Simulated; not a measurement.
Reactions of CH7BSn, SMILES `[BH2][SnH2][CH3]`.

Computed with an electronic-structure code on PBE0-D4/def2-TZVP structures; ΔE is electronic, products minus reactants. CBS: MP2 limit from def2 TZ/QZ plus the TZ coupled-cluster correction, frozen cores. This one scheme is used for every species. Functionals use def2-TZVPP. Elements past krypton have def2 core potentials. For As, Ge, Sn outer-core shells are correlated without core-valence functions, which leaves a few kJ/mol of doubt a bond. Scalar relativity is left out up to krypton. Each species was taken in one conformer, which may not be the lowest.

```json
{"reaction": "`[BH2][SnH2][CH3]` + `[SiH3][SiH3]` → `[BH2][SnH2][SiH2][SiH3]` + CH₄", "CCSD(T)/CBS(def2) (kcal/mol)": "-15.7"}
{"reaction": "`[BH2][SnH2][CH3]` + `C=CCF` → `B/C=C/CF` + `[CH3][SnH3]`", "CCSD(T)/CBS(def2) (kcal/mol)": "?"}
{"reaction": "`[BH2][SnH2][CH3]` + `CCO` → `CC[O][SnH2][CH3]` + BH₃", "CCSD(T)/CBS(def2) (kcal/mol)": "?"}
{"reaction": "`[BH2][SnH2][CH3]` + `[OH][GeH2][SiH2][SiH3]` → `[BH2][SnH2][SiH3]` + `C[SiH2][GeH2][OH]`", "CCSD(T)/CBS(def2) (kcal/mol)": "-9.6"}
{"reaction": "`[BH2][SnH2][CH3]` + `OC[AsH2]` → `B[AsH]CO` + `[CH3][SnH3]`", "CCSD(T)/CBS(def2) (kcal/mol)": "-9.5"}
{"reaction": "`[BH2][SnH2][CH3]` + `N[SiH3]` → `BN[SiH3]` + `[CH3][SnH3]`", "CCSD(T)/CBS(def2) (kcal/mol)": "-36.6"}
{"reaction": "`[BH2][SnH2][CH3]` + NH₃ → `BN` + `[CH3][SnH3]`", "CCSD(T)/CBS(def2) (kcal/mol)": "-37.2"}
{"reaction": "`[BH2][SnH2][CH3]` + `C=C[SiH](F)OC` → `C=[CH][SnH2][CH3]` + `B[SiH](F)OC`", "CCSD(T)/CBS(def2) (kcal/mol)": "?"}
{"reaction": "`[BH2][SnH2][CH3]` + `CCOC#N` → `CC[O][SnH2][CH3]` + `BC#N`", "CCSD(T)/CBS(def2) (kcal/mol)": "-37.9"}
{"reaction": "`[BH2][SnH2][CH3]` + `C[Si](O)(O)O` → `BO[Si](C)(O)O` + `[CH3][SnH3]`", "CCSD(T)/CBS(def2) (kcal/mol)": "-35.3"}
```

Task: Fill in the missing values. (Estimate.)

Result: The calculation gave: `[BH2][SnH2][CH3]` + `C=CCF` → `B/C=C/CF` + `[CH3][SnH3]`: -9.7 kcal/mol; `[BH2][SnH2][CH3]` + `CCO` → `CC[O][SnH2][CH3]` + BH₃: -8.4 kcal/mol; `[BH2][SnH2][CH3]` + `C=C[SiH](F)OC` → `C=[CH][SnH2][CH3]` + `B[SiH](F)OC`: +9.5 kcal/mol.

Largest T1 diagnostic: 0.014, for `BC#N`.

Wall-clock times of runs on species here (4 to 15 atoms): PBE0-D4/def2-TZVPP single point (26 runs), 0.25 to 16 s each on 2 to 4 threads, plus one NVIDIA H100 GPU for 3 of the runs; PBE0-D4/def2-TZVP relaxation (26 runs), 0.85 s to 4 min each on 2 to 4 threads, plus one NVIDIA H100 GPU for 3 of the runs; CCSD(T)/def2-TZVPP single point (26 runs), 0.55 s to 5.1 min each on 2 to 4 threads, plus one NVIDIA H100 GPU for 4 of the runs; PBE0-D4/def2-TZVP vibrational analysis (22 runs), 1.7 s to 5.6 min each on 2 to 4 threads. They ran on various AMD EPYC, Arm Neoverse and Intel Xeon processors (where recorded). Some hosts and some GPUs were shared, and the program was a development build.
